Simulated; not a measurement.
Po III, 82 electrons, occupied as [Xe] 4f12 5d10 6s2 6p4 (not the ground configuration).

Method: non-relativistic Kohn-Sham, PBE, spin-polarised, spherical densities, point nucleus; open shells are filled with parallel spins first (spin-orbit coupling, left out, can overturn this in heavy ions); relativity is left out, which matters for an element this heavy; computed with a radial shooting solver on a logarithmic mesh with Libxc functionals.

Energy parts (hartree):
total: -20663.6381
kinetic: 20659.0635
electron-nucleus: -48974.5588
Hartree: 8025.4784
exchange-correlation: -373.6212

Orbitals (lengths in bohr, moments of r in powers of bohr):
orbital  occ.  eigenvalue (hartree)      <r>      <r^2>
1s up       1             -3055.473  0.01801  0.0004336
1s down     1             -3055.472  0.01801  0.0004336
2s up       1             -520.1612  0.07569   0.006711
2s down     1             -520.1553  0.07569   0.006711
2p up       3             -501.4771  0.06390   0.004941
2p down     3             -501.4726  0.06390   0.004941
3s up       1             -127.6405   0.1899    0.04107
3s down     1             -127.5482   0.1899    0.04105
3p up       3             -118.7089   0.1806    0.03767
3p down     3             -118.6252   0.1805    0.03764
3d up       5             -102.0291   0.1572    0.02881
3d down     5             -101.9695   0.1572    0.02878
4s up       1             -30.84693   0.4101     0.1891
4s down     1             -30.74439   0.4103     0.1893
4p up       3             -26.87938   0.4114     0.1917
4p down     3             -26.77686   0.4116     0.1919
4d up       5             -19.54647   0.4119     0.1950
4d down     5             -19.44242   0.4122     0.1954
4f up       7              -9.59434   0.4084     0.1962
4f down     5              -9.48117   0.4092     0.1972
5s up       1              -6.45752   0.8749     0.8551
5s down     1              -6.43026   0.8763     0.8575
5p up       3              -5.02566   0.9241     0.9587
5p down     3              -5.00120   0.9254     0.9609
5d up       5              -2.60964    1.074      1.315
5d down     5              -2.58775    1.073      1.311
6s up       1              -1.27704    2.046      4.665
6s down     1              -1.22196    2.045      4.670
6p up       3              -0.92274    2.323      6.037
6p down     1              -0.86689    2.341      6.151

The highest occupied level is 6p down at -23.589 eV. Spin moment in Bohr magnetons: 4.

Time and hardware: the calculation behind this needed 0.23 s (wall time) on one thread (processor not recorded).
